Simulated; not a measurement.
Relaxation of ZrCl3(OH) (start shape: square planar, trans Cl/Cl, Cl/O). Method: PBE-D3(BJ)/def2-TZVP with def2 ECPs, restricted.

Input:
```yaml
crystal:
  periodic: [false, false, false]
  atoms:
    - { symbol: Zr, position_ang: [-0.4211, 0.0, -0.1465] }
    - { symbol: O, position_ang: [2.0673, 0.0, -0.1465] }
    - { symbol: H, position_ang: [2.4772, 0.0, 0.7326] }
    - { symbol: Cl, position_ang: [-0.4211, 2.8601, -0.1465] }
    - { symbol: Cl, position_ang: [-3.2812, 0.0, -0.1465] }
    - { symbol: Cl, position_ang: [-0.4211, -2.8601, -0.1465] }
basis:
  gaussian: { orbitals: def2-TZVP }
hamiltonian:
  xc: pbe
  dispersion: d3bj
magnetization:
  spin_polarized: false
relax:
  f_tol: 0.004
  max_steps: 150
  escape_saddle: false
```

Output:

```
[...]
reference -40903.74890558 eV, -1503.1850467232 hartree; 36, 36 occupied and 152, 152 virtual orbitals, 1284 factors
relax step   6: F+E_penalty+E_count = -40903.93972675 eV  Δ(F+E_penalty+E_count) = -2.440e-1 eV  max|allowed force component| = 5.440e-1 eV/Å  Δτ_max = 0.1950 Å  (37 SCF iters, accepted)
these checks for a lower state are left out or cut short: starts, cluster_reference, orbital_swaps, neighbouring_geometries, increment
integrals: 0.14 GiB planned
1284 factors; their error is unknown
mean field: 0.76 GiB planned
mean field evaluation 192: about -40904.0792 eV, gradient 8.3e-6 eV
mean field -40904.07915025 eV, -1503.1971829909 hartree, gradient 8.3e-6 eV, S^2 0.000000; 0 other end points of the search recorded, 0 dependent functions left out
the calculation of the forces begins
reference -40904.07921742 eV, -1503.1971854594 hartree; 36, 36 occupied and 152, 152 virtual orbitals, 1284 factors
relax step   7: F+E_penalty+E_count = -40904.26914951 eV  Δ(F+E_penalty+E_count) = -3.294e-1 eV  max|allowed force component| = 5.077e-1 eV/Å  Δτ_max = 0.1948 Å  (37 SCF iters, accepted)
these checks for a lower state are left out or cut short: starts, cluster_reference, orbital_swaps, neighbouring_geometries, increment
integrals: 0.14 GiB planned
1284 factors; their error is unknown
mean field: 0.76 GiB planned
mean field -40904.45147623 eV, -1503.2108657186 hartree, gradient 7.1e-6 eV, S^2 0.000000; 0 other end points of the search recorded, 0 dependent functions left out
the calculation of the forces begins
reference -40904.45154335 eV, -1503.2108681850 hartree; 36, 36 occupied and 152, 152 virtual orbitals, 1284 factors
relax step   8: F+E_penalty+E_count = -40904.64001868 eV  Δ(F+E_penalty+E_count) = -3.709e-1 eV  max|allowed force component| = 4.738e-1 eV/Å  Δτ_max = 0.1944 Å  (38 SCF iters, accepted)
these checks for a lower state are left out or cut short: starts, cluster_reference, orbital_swaps, neighbouring_geometries, increment
integrals: 0.14 GiB planned
1284 factors; their error is unknown
mean field: 0.75 GiB planned
mean field -40904.80414164 eV, -1503.2238259332 hartree, gradient 6.5e-6 eV, S^2 0.000000; 0 other end points of the search recorded, 0 dependent functions left out
the calculation of the forces begins
reference -40904.80420892 eV, -1503.2238284058 hartree; 36, 36 occupied and 152, 152 virtual orbitals, 1284 factors
relax step   9: F+E_penalty+E_count = -40904.99130581 eV  Δ(F+E_penalty+E_count) = -3.513e-1 eV  max|allowed force component| = 5.835e-1 eV/Å  Δτ_max = 0.1980 Å  (37 SCF iters, accepted)
these checks for a lower state are left out or cut short: starts, cluster_reference, orbital_swaps, neighbouring_geometries, increment
integrals: 0.14 GiB planned
1284 factors; their error is unknown
mean field: 0.76 GiB planned
mean field -40905.12419212 eV, -1503.2355875714 hartree, gradient 6.3e-6 eV, S^2 0.000000; 0 other end points of the search recorded, 0 dependent functions left out
the calculation of the forces begins
reference -40905.12425984 eV, -1503.2355900602 hartree; 36, 36 occupied and 152, 152 virtual orbitals, 1284 factors
relax step  10: F+E_penalty+E_count = -40905.31082980 eV  Δ(F+E_penalty+E_count) = -3.195e-1 eV  max|allowed force component| = 4.846e-1 eV/Å  Δτ_max = 0.2000 Å  (37 SCF iters, accepted)
these checks for a lower state are left out or cut short: starts, cluster_reference, orbital_swaps, neighbouring_geometries, increment
integrals: 0.14 GiB planned
1284 factors; their error is unknown
mean field: 0.76 GiB planned
mean field evaluation 224: about -40905.3560 eV, gradient 1.4e-1 eV
mean field -40905.35606441 eV, -1503.2441087210 hartree, gradient 6.5e-6 eV, S^2 0.000000; 0 other end points of the search recorded, 0 dependent functions left out
the calculation of the forces begins
reference -40905.35613269 eV, -1503.2441112300 hartree; 36, 36 occupied and 152, 152 virtual orbitals, 1284 factors
relax step  11: F+E_penalty+E_count = -40905.54259154 eV  Δ(F+E_penalty+E_count) = -2.318e-1 eV  max|allowed force component| = 3.071e-1 eV/Å  Δτ_max = 0.2000 Å  (36 SCF iters, accepted)
these checks for a lower state are left out or cut short: starts, cluster_reference, orbital_swaps, neighbouring_geometries, increment
integrals: 0.14 GiB planned
1284 factors; their error is unknown
mean field: 0.75 GiB planned
mean field -40905.47367953 eV, -1503.2484309967 hartree, gradient 6.0e-6 eV, S^2 0.000000; 0 other end points of the search recorded, 0 dependent functions left out
the calculation of the forces begins
reference -40905.47374813 eV, -1503.2484335179 hartree; 36, 36 occupied and 152, 152 virtual orbitals, 1284 factors
relax step  12: F+E_penalty+E_count = -40905.66040422 eV  Δ(F+E_penalty+E_count) = -1.178e-1 eV  max|allowed force component| = 9.931e-2 eV/Å  Δτ_max = 0.1999 Å  (36 SCF iters, accepted)
these checks for a lower state are left out or cut short: starts, cluster_reference, orbital_swaps, neighbouring_geometries, increment
integrals: 0.14 GiB planned
1284 factors; their error is unknown
mean field: 0.75 GiB planned
mean field -40905.48189346 eV, -1503.2487328531 hartree, gradient 1.9e-5 eV, S^2 0.000000; 0 other end points of the search recorded, 0 dependent functions left out
the calculation of the forces begins
reference -40905.48196209 eV, -1503.2487353754 hartree; 36, 36 occupied and 152, 152 virtual orbitals, 1284 factors
relax step  13: F+E_penalty+E_count = -40905.66889784 eV  Δ(F+E_penalty+E_count) = -8.494e-3 eV  max|allowed force component| = 2.843e-2 eV/Å  Δτ_max = 0.0686 Å  (31 SCF iters, accepted)
these checks for a lower state are left out or cut short: starts, cluster_reference, orbital_swaps, neighbouring_geometries, increment
integrals: 0.14 GiB planned
1284 factors; their error is unknown
mean field: 0.76 GiB planned
mean field -40905.48191633 eV, -1503.2487336935 hartree, gradient 5.8e-6 eV, S^2 0.000000; 0 other end points of the search recorded, 0 dependent functions left out
the calculation of the forces begins
reference -40905.48198496 eV, -1503.2487362157 hartree; 36, 36 occupied and 152, 152 virtual orbitals, 1284 factors
relax step  14: F+E_penalty+E_count = -40905.66891463 eV  Δ(F+E_penalty+E_count) = -1.680e-5 eV  max|allowed force component| = 4.374e-2 eV/Å  Δτ_max = 0.0064 Å  (33 SCF iters, accepted)
these checks for a lower state are left out or cut short: starts, cluster_reference, orbital_swaps, neighbouring_geometries, increment
integrals: 0.14 GiB planned
1284 factors; their error is unknown
mean field: 0.75 GiB planned
mean field evaluation 256: about -40905.4819 eV, gradient 5.7e-6 eV
mean field -40905.48192271 eV, -1503.2487339282 hartree, gradient 5.6e-6 eV, S^2 0.000000; 0 other end points of the search recorded, 0 dependent functions left out
the calculation of the forces begins
reference -40905.48199135 eV, -1503.2487364505 hartree; 36, 36 occupied and 152, 152 virtual orbitals, 1284 factors
relax step  15: F+E_penalty+E_count = -40905.66896703 eV  Δ(F+E_penalty+E_count) = -5.239e-5 eV  max|allowed force component| = 5.355e-3 eV/Å  Δτ_max = 0.0065 Å  (32 SCF iters, accepted)
these checks for a lower state are left out or cut short: starts, cluster_reference, orbital_swaps, neighbouring_geometries, increment
integrals: 0.14 GiB planned
1284 factors; their error is unknown
mean field: 0.75 GiB planned
mean field -40905.48192500 eV, -1503.2487340122 hartree, gradient 2.5e-5 eV, S^2 0.000000; 0 other end points of the search recorded, 0 dependent functions left out
the calculation of the forces begins
reference -40905.48199363 eV, -1503.2487365345 hartree; 36, 36 occupied and 152, 152 virtual orbitals, 1284 factors
relax step  16: F+E_penalty+E_count = -40905.66896926 eV  Δ(F+E_penalty+E_count) = -2.229e-6 eV  max|allowed force component| = 9.471e-4 eV/Å  Δτ_max = 0.0023 Å  (24 SCF iters, accepted)
integrals: 0.14 GiB planned
1284 factors; their error is unknown
mean field: 0.75 GiB planned
mean field -40905.48192500 eV, -1503.2487340122 hartree, gradient 2.3e-5 eV, S^2 0.000000; 1 other end points of the search recorded, 0 dependent functions left out
the calculation of the forces begins
reference -40905.48199363 eV, -1503.2487365345 hartree; 36, 36 occupied and 152, 152 virtual orbitals, 1284 factors
Total energy: -40905.66903789 eV, -1503.2556102842 hartree
Atom 0 at    -0.349049     0.000000    -0.207868 Å, force    -0.000031     0.000000    -0.000258 eV/Å
Atom 1 at     1.278122     0.000006     0.763273 Å, force    -0.000851    -0.000001    -0.000628 eV/Å
Atom 2 at     2.107360     0.000001     1.255702 Å, force     0.000947     0.000001     0.000829 eV/Å
Atom 3 at    -0.443876     1.920348    -1.555702 Å, force    -0.000073     0.000013    -0.000010 eV/Å
Atom 4 at    -2.148683     0.000007     1.300377 Å, force     0.000081     0.000000     0.000076 eV/Å
Atom 5 at    -0.443874    -1.920363    -1.555681 Å, force    -0.000073    -0.000013    -0.000010 eV/Å
Dipole moment:     0.519335    -0.000001     0.309019 e Å
```

Vibrations at the relaxed geometry, end of the output:

```
mean field -40905.48195716 eV, -1503.2487351940 hartree, gradient 1.4e-6 eV, S^2 0.000000; 0 other end points of the search recorded, 0 dependent functions left out
the calculation of the forces begins
reference -40905.48202577 eV, -1503.2487377154 hartree; 36, 36 occupied and 152, 152 virtual orbitals, 1284 factors
Total energy: -40905.66904699 eV, -1503.2556106186 hartree
Atom 0 at    -0.349049     0.000000    -0.207868 Å, force    -0.000228     0.000002     0.000070 eV/Å
Atom 1 at     1.278122     0.000006     0.763273 Å, force    -0.000872    -0.000001    -0.000715 eV/Å
Atom 2 at     2.107360     0.000001     1.255702 Å, force     0.000941     0.000001     0.000824 eV/Å
Atom 3 at    -0.443876     1.920348    -1.555702 Å, force     0.000006     0.000103    -0.000131 eV/Å
Atom 4 at    -2.148683     0.000007     1.300377 Å, force     0.000147    -0.000000     0.000085 eV/Å
Atom 5 at    -0.443874    -1.920363    -1.555681 Å, force     0.000006    -0.000104    -0.000132 eV/Å
Dipole moment:     0.519335    -0.000001     0.309019 e Å
Vibrations: 94.25 94.25 108.16 138.05 138.18 190.58 190.96 370.22 408.33 408.35 731.89 3836.68 cm⁻¹, zero-point energy 0.415961 eV
```

Outcome: the intended bonds are there, in a shape that is tetrahedral; minimum. Bonds are judged by distance (1.2 times the sum of covalent radii, 1.32 for bridging hydrogen, 1.5 where pieces are held stiffly; atoms across a flat four-ring of two O, N, S or halogen bridges, and doubly bridged s-block atoms, are not joined).
